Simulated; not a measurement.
Gas-phase electronic energies from the program, PBE0-D4/def2-TZVP geometries. CCSD(T)/CBS is the MP2 limit (def2-TZVPP, def2-QZVPP) plus CCSD(T) − MP2 in def2-TZVPP, frozen cores. Elements past krypton have def2 core potentials. For Sb outer-core shells are correlated without core-valence functions, which leaves a few kJ/mol of doubt a bond. One conformer a species, not always the lowest.

`CC(F)S` + `[CH3][SbH][OH]` → `[CH3][Sb]([CH3])[OH]` + `FCS`  (formal exchange of groups at a C–C bond)

Task: Is it downhill or uphill in electronic energy at CCSD(T)/CBS, and by how much? (Estimate.)

Result: The calculation gave: Downhill: ΔE = -0.21 eV.

Task: What do these levels give: HF/def2-TZVPP, MP2/def2-TZVPP, CCSD(T)/def2-TZVPP, HF/def2-QZVPP, MP2/def2-QZVPP, CCSD/CBS(def2)? (An estimate is asked.)

Result: the program gave: HF/def2-TZVPP -0.10, MP2/def2-TZVPP -0.22, CCSD(T)/def2-TZVPP -0.17, HF/def2-QZVPP -0.11, MP2/def2-QZVPP -0.24, CCSD/CBS(def2) -0.20 eV.

Largest T1 diagnostic among the species: 0.013.

In def2-TZVPP, CCSD(T) changes the Hartree–Fock value by −0.07 eV (the triples alone add −0.01 eV) and MP2 changes it by −0.12 eV.

Wall times of runs on species here (6 to 11 atoms): PBE0-D4/def2-TZVPP single point (4 runs), 1.4 to 7 s each; CCSD(T)/def2-TZVPP single point (4 runs), 14 s to 2.6 min each. They ran on 2 to 4 threads of various Arm Neoverse and Intel Xeon processors. The hosts were shared, so the times are rough. The program was a development build.
